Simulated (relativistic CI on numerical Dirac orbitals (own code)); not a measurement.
# One change at a time: Ts⁹¹⁺

Base calculation: Dirac-Coulomb-Breit CI, separate exchange-only KLI orbitals for each configuration, model QED, unscaled Slater integrals.

Configurations in the expansion (outside the closed core [Ne]): 3s2.3p6.3d8, 3s2.3p5.3d9, 3s2.3p4.3d10, 3s.3p6.3d9, 3s2.3p6.3d7.4s, 3p6.3d10, 3s.3p5.3d10, 3s2.3p6.3d7.4p, 3s2.3p6.3d7.4d, 3s2.3p4.3d9.4s, 3s2.3p5.3d8.4s, 3s2.3p6.3d6.4s2, 3s2.3p6.3d7.4f, 3s2.3p4.3d9.4p, 3s2.3p6.3d6.4s.4p, 3s2.3p5.3d8.4p, 3s2.3p4.3d9.4d, 3s2.3p6.3d6.4s.4d, 3s2.3p6.3d7.5s, 3s2.3p6.3d6.4p2, 3s2.3p5.3d7.4s2, 3s2.3p5.3d8.4d, 3s.3p5.3d9.4s, 3s2.3p6.3d7.5p, 3s2.3p6.3d6.4p.4d, 3s2.3p5.3d8.4f, 3s2.3p5.3d7.4s.4p, 3s2.3p6.3d7.5d, 3s2.3p6.3d7.5f, 3s.3p6.3d8.4s, 3s.3p5.3d9.4p, 3s2.3p6.3d7.5g, 3s2.3p5.3d7.4p2, 3s2.3p4.3d8.4s2, 3s2.3p6.3d7.6s, 3s.3p6.3d7.4s2. Levels of other configurations are missing.

Variants: (1) QED terms removed. Shifts of the energy above 3s2.3p6.3d8 3F_4, in eV, for the lowest level and the first level of each name with at least 55 % of one term (blank where a level changes its place among those of its configuration and J or its character, or is not in the variant):

| Level | Base | Δ(1) |
| --- | --- | --- |
| 3s2.3p6.3d8 3F_4 | 0.00 | 0.00 |
| 3s2.3p6.3d8 1S_0 | 58.57 | +0.02 |
| 3s2.3p6.3d8 3F_3 | 585.35 | -1.06 |
| 3s2.3p6.3d8 1G_4 | 608.59 | -1.06 |
| 3s2.3p6.3d8 3P_1 | 615.46 | -1.05 |
| 3s2.3p6.3d8 3F_2 | 1183.74 | -2.12 |
| 3s2.3p6.3d8 3P_0 | 1230.33 | -2.11 |
| 3s2.3p5.3d9 3F°_4 | 1266.25 | +6.32 |
| 3s2.3p5.3d9 3D°_3 | 1313.95 | +6.33 |
| 3s2.3p5.3d9 1P°_1 | 1335.37 | +6.35 |
| 3s2.3p5.3d9 3P°_0 | 1895.04 | +5.28 |
| 3s2.3p4.3d10 3P_2 | 2591.36 | +12.16 |
| 3s2.3p4.3d10 1S_0 | 2630.03 | +12.15 |
| 3s2.3p6.3d7.4s 5F_4 | 4929.20 | -10.98 |

At this charge energies of transitions that change n are usually good to better than 1 %, and those within a shell (Δn = 0) to a few per cent.

Ionisation energy from the two ground configurations alone: base 14132.1 eV.

LS names give the leading component of a level, which can be under half, so a name can repeat, a term be missing and a line seem to break the LS rules.

Of two timed runs behind this, the shorter took 13 s of wall time and the longer 18 s, on one thread (processor not recorded).
